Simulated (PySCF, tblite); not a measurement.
Parent: `[CH2:1]=[CH:2][C:3]1=[C:4]([CH3:5])[P:6]1[CH:7]([CH3:8])[CH3:9]` with C1–C2–C3–C4 178°, C4–P6–C7–C8 -35°, C8H13P.

The geometries are computed with GFN2-xTB (gas phase). One conformer each, not checked by frequencies here.

| coordinate of the parent | value |
| --- | --- |
| C1=C2 | 1.330 Å |
| C2–C3 | 1.423 Å |
| C3=C4 | 1.322 Å |
| C4–C5 | 1.470 Å |
| C4–P6 | 1.837 Å |
| P6–C7 | 1.905 Å |
| C7–C8 | 1.521 Å |
| C7–C9 | 1.527 Å |
| C3–P6 | 1.842 Å |
| C1–C2–C3 | 123.0° |
| C2–C3–C4 | 147.1° |
| C2–C3–P6 | 144.1° |
| C4–C3–P6 | 68.7° |
| C3–C4–C5 | 145.8° |
| C3–C4–P6 | 69.2° |
| C5–C4–P6 | 145.0° |
| C4–P6–C7 | 102.3° |
| C3–P6–C4 | 42.1° |
| C3–P6–C7 | 103.1° |
| P6–C7–C8 | 114.6° |
| P6–C7–C9 | 108.3° |
| C8–C7–C9 | 111.5° |

Question: How does the shared frame change in `[CH2:1]=[CH:2][C:3]1=[C:4]([CH3:5])[P:6]1[CH2:7][S:8][CH3:9]` with C1–C2–C3–C4 175°, C4–P6–C7–S8 39°, P6–C7–S8–C9 64°, C7H11PS? Atoms pair as C1 = C1, C2 = C2, C3 = C3, C4 = C4, C5 = C5, P6 = P6, C7 = C7 (parent first).

Answer: 
| parent | relative | value in the relative | change |
| --- | --- | --- | --- |
| C1=C2 | C1=C2 | 1.330 Å | 0.000 |
| C2–C3 | C2–C3 | 1.424 Å | +0.001 |
| C3=C4 | C3=C4 | 1.319 Å | -0.003 |
| C4–C5 | C4–C5 | 1.467 Å | -0.003 |
| C4–P6 | C4–P6 | 1.840 Å | +0.003 |
| P6–C7 | P6–C7 | 1.900 Å | -0.005 |
| C3–P6 | C3–P6 | 1.839 Å | -0.003 |
| C1–C2–C3 | C1–C2–C3 | 122.8° | -0.2 |
| C2–C3–C4 | C2–C3–C4 | 148.4° | +1.3 |
| C2–C3–P6 | C2–C3–P6 | 142.6° | -1.5 |
| C4–C3–P6 | C4–C3–P6 | 69.0° | +0.3 |
| C3–C4–C5 | C3–C4–C5 | 147.9° | +2.1 |
| C3–C4–P6 | C3–C4–P6 | 68.9° | -0.3 |
| C5–C4–P6 | C5–C4–P6 | 143.2° | -1.8 |
| C4–P6–C7 | C4–P6–C7 | 100.5° | -1.8 |
| C3–P6–C4 | C3–P6–C4 | 42.0° | -0.1 |
| C3–P6–C7 | C3–P6–C7 | 100.0° | -3.1 |

Of the parent's bonds, P6–C7 changes most (-0.005 Å). Bonds of the relative outside the shared frame: C7–S8 1.816, S8–C9 1.814 Å. Point group C1 → C1.

One of the runs behind this, the PBE0/pcSseg-1 NMR shielding run (20 atoms in its input), needed 2.2 min of wall time on one thread (processor not recorded).
